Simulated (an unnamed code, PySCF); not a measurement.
Energy difference 3 R1 → 4 P1, each structure at its B3LYP-D3(BJ)/def2-TZVP stationary point, reached from a drawn start (curvature not checked).
P1, H6Si3 (SMILES [SiH2]1[SiH2][SiH2]1) (charge 0, multiplicity 1):
```tsv
atom	x (Å)	y (Å)	z (Å)
Si	1.3495	0.0000	0.0000
H	2.1689	0.0000	1.2318
H	2.1689	0.0000	-1.2318
Si	-0.6748	1.1687	0.0000
H	-1.0845	1.8784	1.2318
H	-1.0845	1.8784	-1.2318
Si	-0.6748	-1.1687	0.0000
H	-1.0845	-1.8784	1.2318
H	-1.0845	-1.8784	-1.2318
```
R1, H8Si4 (SMILES [SiH2]1[SiH2][SiH2][SiH2]1) (charge 0, multiplicity 1), with a planar ring (D4h), not the puckered ring of cyclotetrasilane's equilibrium structure:
```xyz
12

Si     1.67813     0.00000     0.00000
H      2.54511     0.00000     1.20579
H      2.54511     0.00000    -1.20579
Si     0.00000     1.67813     0.00000
H      0.00000     2.54511     1.20579
H      0.00000     2.54511    -1.20579
Si    -1.67813     0.00000     0.00000
H     -2.54511     0.00000     1.20579
H     -2.54511     0.00000    -1.20579
Si     0.00000    -1.67813     0.00000
H      0.00000    -2.54511     1.20579
H      0.00000    -2.54511    -1.20579
```

P less R. No zero-point or thermal terms.

Correlated levels freeze the cores. CBS: X⁻³ extrapolation of the correlation energy, Hartree–Fock from the larger set.

Codes used: unnamed code; PySCF for the D3/D4 terms. No computed number here is a measurement.

PBE/def2-TZVPP gives 3.916 eV for the reaction energy.

Task: How do the other levels lie against it? Give each less PBE: PBE-D3(BJ)/def2-TZVPP, r2SCAN/def2-TZVPP, PBE0/def2-TZVPP, wB97M-V/def2-TZVPP, B2PLYP/def2-TZVPP, MP2/CBS(cc-pV(T+d)Z, cc-pV(Q+d)Z), MP2/CBS(cc-pV(T+d)Z, cc-pV(Q+d)Z) + ΔCCSD(T)/cc-pV(T+d)Z.

Result: PBE-D3(BJ)/def2-TZVPP 0.198; r2SCAN/def2-TZVPP 0.067; PBE0/def2-TZVPP 0.214; wB97M-V/def2-TZVPP 0.317; B2PLYP/def2-TZVPP 0.226; MP2/CBS(cc-pV(T+d)Z, cc-pV(Q+d)Z) 0.412; MP2/CBS(cc-pV(T+d)Z, cc-pV(Q+d)Z) + ΔCCSD(T)/cc-pV(T+d)Z 0.387 eV. 7 of 7 lie above PBE; the widest gap is to MP2/CBS(cc-pV(T+d)Z, cc-pV(Q+d)Z).
